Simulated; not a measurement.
Exchange energies: the exact (Fock) value of the Kohn-Sham orbitals and density-functional approximations, in hartree. Species: Pb4+ [Xe] 4f14 5d10; Gd3+ [Xe] 4f7; Am [Rn] 5f7 7s2. Method: non-relativistic Kohn-Sham, LDA (Slater exchange, Perdew-Wang correlation), spin-polarised, spherical densities, point nucleus; computed with a radial shooting solver on a logarithmic mesh with Libxc functionals. Every spin shell is full or empty, so the densities are truly spherical. Functionals are evaluated on that one density, not self-consistently.

| functional | Pb4+ | Gd3+ | Am |
|---|---|---|---|
| exact | -358.085 | -235.689 | -454.658 |
| LDA | -344.52 | -225.78 | -438.72 |
| B88 | -358.22 | -236.06 | -454.97 |
| PBEsol | -351.63 | -231.17 | -447.10 |
| revPBE | -357.08 | -235.30 | -453.53 |
| RPBE | -357.20 | -235.40 | -453.66 |
| PW91 | -358.14 | -236.00 | -454.90 |
| PW86 | -356.55 | -235.24 | -452.68 |
| OPTX | -364.94 | -239.64 | -464.22 |
| AM05 | -345.24 | -226.39 | -439.48 |
| B86b | -357.98 | -235.94 | -454.65 |
| EV93 | -356.17 | -234.93 | -452.18 |
| revTPSS | -354.80 | -233.76 | -450.66 |
| SCAN | -358.21 | -236.13 | -454.74 |
| Tao-Mo | -355.03 | -233.97 | -450.94 |
| MVS | -358.34 | -236.00 | -454.83 |

Timing: 3 timed runs behind this needed 0.26 to 0.37 s of wall time each, on one thread (processor not recorded).
